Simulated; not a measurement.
Trial structure: C2H10Ge2 (intended: SMILES [CH3][GeH]([CH3])[GeH3]), flat 2D drawing taken as the geometry.

```xyz
14

C      0.0557     1.5080     0.0000
Ge     0.0274    -0.5849     0.0000
C      2.1203    -0.6132     0.0000
Ge    -2.0655    -0.5566     0.0000
H      1.1584     1.6283     0.0000
H     -1.0434     1.6581     0.0000
H      0.0707     2.6172     0.0000
H      0.0065    -2.1344     0.0000
H      2.2704     0.4859     0.0000
H      2.1053    -1.7223     0.0000
H      3.2295    -0.6281     0.0000
H     -2.0864    -2.1064     0.0000
H     -2.2336     0.9842     0.0000
H     -3.6153    -0.5357     0.0000
```
Charge 0, spin multiplicity 1.

**Question.** Does this structure survive relaxation with B3LYP (VWN5)-D3(BJ)/def2-TZVP, restricted as run, and what comes out?

**Answer.** After 74 energy evaluations the energy has fallen by 305.8 kcal/mol and it ends as a complex of CH6Ge2 + CH4 (closest contact H5···H9 2.8 Å), SMILES C.[CH3][GeH]=[GeH2]. Against the intended bonding: No longer counted as bonds: C1–Ge2 (2.09 → 4.13 Å), Ge4–H13 (1.55 → 3.81 Å). Newly counted as bonds: C1–H13 (2.35 → 1.09 Å). The end point (C1): very flat minimum (lowest mode 19 cm⁻¹; its symmetry is not resolved).

Final geometry:
```xyz
14

C     -0.3249     2.3710    -0.2348
Ge     0.2093    -1.7123    -0.5189
C      1.7382    -0.7560     0.2858
Ge    -1.8358    -1.7630     0.5500
H      0.7459     2.5281    -0.3618
H     -0.5356     2.1071     0.8012
H     -0.8583     3.2859    -0.4902
H      0.7251    -3.0789    -1.0463
H      1.3924     0.1195     0.8308
H      2.2815    -1.4189     0.9594
H      2.4161    -0.4362    -0.5069
H     -2.9313    -2.4555    -0.2984
H     -0.6570     1.5625    -0.8845
H     -2.3657    -0.3532     0.9146
```

Another start of this set ends 27.7 kcal/mol lower at this level (the intended structure, SMILES [CH3][GeH]([CH3])[GeH3]; Cs). The run left the plane of its flat start without a push: numerical noise or an electronic solution of lower symmetry broke it. Distances between the pieces and their soft modes are only loosely converged. Bonds are judged by distance (1.2 times the sum of covalent radii, 1.32 for bridging hydrogen, 1.5 where pieces are held stiffly; atoms across a flat four-ring of two O, N, S or halogen bridges, and doubly bridged s-block atoms, are not joined).
